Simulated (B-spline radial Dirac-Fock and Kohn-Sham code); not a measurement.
# The Pa atom: differential elastic cross section for electrons at 42.2 keV

Model: relativistic (Dirac) partial waves in the static field of the Dirac-Fock atom with Furness-McCarthy exchange, without polarisation or absorption potentials. Program: a radial B-spline solver.

Input file task.json (cfg lists n, l and occupation; rrms is the nuclear radius in fm):

```json
{"items": [{
  "Z": 91,
  "q": 0,
  "cfg": [[1, 0, 2], [2, 0, 2], [2, 1, 6], [3, 0, 2], [3, 1, 6], [3, 2, 10], [4, 0, 2], [4, 1, 6], [4, 2, 10], [4, 3, 14], [5, 0, 2], [5, 1, 6], [5, 2, 10], [5, 3, 2], [6, 0, 2], [6, 1, 6], [6, 2, 1], [7, 0, 2]],
  "A": 231,
  "rrms": 5.6995,
  "do": "elastic",
  "energies": [[42200.0, 0]],
  "theta": [5, 10, 15, 20, 25, 30, 35, 40, 45, 50, 55, 60, 65, 70, 75, 80, 85, 90, 95, 100, 105, 110, 115, 120, 125, 130, 135, 140, 145, 150, 155, 160, 165, 170, 175]
}]}
```

Command: `python xray2_run.py task.json out`

```
θ (°)  dσ/dΩ (a₀²/sr)  Sherman function
    5            7.58             0.000
   10           0.916             0.000
   15           0.259            -0.002
   20           0.107            -0.005
   25          0.0516            -0.003
   30          0.0279             0.007
   35          0.0165             0.024
   40          0.0105             0.049
   45         0.00713             0.075
   50         0.00507             0.097
   55         0.00377             0.108
   60         0.00292             0.103
   65         0.00233             0.080
   70         0.00192             0.039
   75         0.00163            -0.017
   80         0.00142            -0.084
   85         0.00126            -0.156
   90         0.00114            -0.227
   95         0.00105            -0.292
  100        0.000982            -0.348
  105        0.000931            -0.392
  110        0.000894            -0.422
  115        0.000866            -0.439
  120        0.000847            -0.443
  125        0.000833            -0.435
  130        0.000824            -0.418
  135        0.000818            -0.393
  140        0.000814            -0.361
  145        0.000813            -0.324
  150        0.000812            -0.283
  155        0.000813            -0.239
  160        0.000814            -0.193
  165        0.000814            -0.146
  170        0.000815            -0.098
  175        0.000816            -0.049
```

The total elastic cross section is 1.92 a₀², the first transport cross section 0.0241 a₀² and the second, weighted with (3/2) sin²θ, 0.0466 a₀². The mean deflection is ⟨1 − cos θ⟩ = 0.0126, and 0.29 % of the collisions scatter beyond 90°.

On this grid of angles the cross section has a minimum near 150°.

Values without a named source are computed, but for edge energies of neutral atoms, which are taken from tables.
